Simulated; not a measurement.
Cm XCII, 5 electrons, occupied as [He] 2s2 2p1 (the NIST ground configuration). All-electron calculation, non-relativistic Kohn-Sham, TPSS, spin-polarised, spherical densities, point nucleus; open shells are filled with parallel spins first (spin-orbit coupling, left out, can overturn this in heavy ions); meta-GGA in the generalised Kohn-Sham scheme; relativity is left out, which matters for an element this heavy. Program: a radial shooting solver on a logarithmic mesh with Libxc functionals.

Unscreened Slater integrals over Kohn-Sham orbitals (hartree). They are taken over the spin-up orbitals.

integral,value
"F0(2p,2p)",17.017
"F2(2p,2p)",8.2190
"F0(2p,2s)",15.248
"G1(2p,2s)",8.3456
"F0(2p,1s)",22.800
"G1(2p,1s)",4.6803
"F0(2s,2s)",14.177
"F0(2s,1s)",19.792
"G0(2s,1s)",2.0427
"F0(1s,1s)",59.708

Derived for the open shells (J is the average intra-shell exchange parameter used in DFT+U). 2p: J = F2/5 = 1.644 hartree.

Cost: the run behind this took 0.04 s (wall time) on one thread (processor not recorded).
